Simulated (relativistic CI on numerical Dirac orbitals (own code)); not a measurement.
# Md³⁺ (5f12) in a crystal field

Calculated by Dirac-Coulomb-Breit CI, separate exchange-only KLI orbitals for each configuration, model QED, valence Slater integrals scaled by 0.85, one configuration in a parametric crystal field (own radial code).

Field parameters in Wybourne normalisation. The field is a parameter set, without covalency.

S and J are read from ⟨S²⟩ = S(S + 1) and ⟨J²⟩ = J(J + 1) of each level; they are not fictitious spins.

D3d, B20 = 5600, B40 = -2900, B43 = -2440, B60 = -50, B63 = -1430, B66 = 1730 cm⁻¹, the lowest 10 levels:

```json
{"E (cm⁻¹)": "0.0", "Degeneracy": "1", "Irrep": "A1", "S": "0.98", "J": "5.94"}
{"E (cm⁻¹)": "208", "Degeneracy": "2", "Irrep": "E", "S": "0.98", "J": "5.93"}
{"E (cm⁻¹)": "733", "Degeneracy": "2", "Irrep": "E", "S": "0.97", "J": "5.94"}
{"E (cm⁻¹)": "1154", "Degeneracy": "1", "Irrep": "A2", "S": "0.97", "J": "5.93"}
{"E (cm⁻¹)": "1698", "Degeneracy": "1", "Irrep": "A1", "S": "0.97", "J": "5.88"}
{"E (cm⁻¹)": "2153", "Degeneracy": "2", "Irrep": "E", "S": "0.96", "J": "5.85"}
{"E (cm⁻¹)": "3050", "Degeneracy": "2", "Irrep": "E", "S": "0.98", "J": "5.99"}
{"E (cm⁻¹)": "3360", "Degeneracy": "1", "Irrep": "A1", "S": "0.98", "J": "5.94"}
{"E (cm⁻¹)": "3361", "Degeneracy": "1", "Irrep": "A2", "S": "0.98", "J": "5.95"}
{"E (cm⁻¹)": "4999", "Degeneracy": "2", "Irrep": "E", "S": "0.74", "J": "4.16"}
```

C2v, B20 = 1330, B22 = 270, B40 = 2280, B42 = 710, B44 = -390, B60 = 650, B62 = -240, B64 = -310, B66 = -990 cm⁻¹, the lowest 16 levels:

```tsv
E (cm⁻¹)	Degeneracy	S	J
0.0	1	0.98	6.00
33.9	1	0.98	6.00
203	1	0.98	5.99
280	1	0.98	5.99
378	1	0.98	5.97
386	1	0.98	5.98
433	1	0.98	6.00
456	1	0.98	5.97
463	1	0.98	5.99
703	1	0.98	5.99
713	1	0.98	5.99
1224	1	0.98	6.00
1224	1	0.98	5.99
3737	1	0.73	4.00
3988	1	0.74	4.01
4061	1	0.74	4.02
```

C2v, B20 = 170, B22 = 70, B40 = 920, B42 = -90, B44 = -1170, B60 = 1080, B62 = 940, B64 = 740, B66 = -1200 cm⁻¹, the lowest 16 levels:

| E (cm⁻¹) | Degeneracy | S | J |
| --- | --- | --- | --- |
| 0.0 | 1 | 0.98 | 5.99 |
| 4.7 | 1 | 0.98 | 5.99 |
| 206 | 1 | 0.98 | 5.99 |
| 342 | 1 | 0.98 | 5.98 |
| 364 | 1 | 0.98 | 6.00 |
| 431 | 1 | 0.98 | 5.99 |
| 459 | 1 | 0.98 | 6.00 |
| 461 | 1 | 0.98 | 6.00 |
| 533 | 1 | 0.98 | 6.00 |
| 594 | 1 | 0.98 | 5.99 |
| 691 | 1 | 0.98 | 6.00 |
| 910 | 1 | 0.98 | 6.00 |
| 925 | 1 | 0.98 | 6.00 |
| 3691 | 1 | 0.73 | 4.01 |
| 3928 | 1 | 0.74 | 4.01 |
| 4044 | 1 | 0.74 | 4.00 |

The next free-ion level lies 3660 cm⁻¹ above the lowest; the field splits the ground level into components whose J stays near 6 as long as their spread is small against that gap.

Levels of this model without a field, named by their leading LS term: ³H6 0, ³F4 3660, ¹D2 14291, ³H5 15202, ³H4 19080, ³F3 20116, ³P2 30590, ³P0 31834 cm⁻¹.
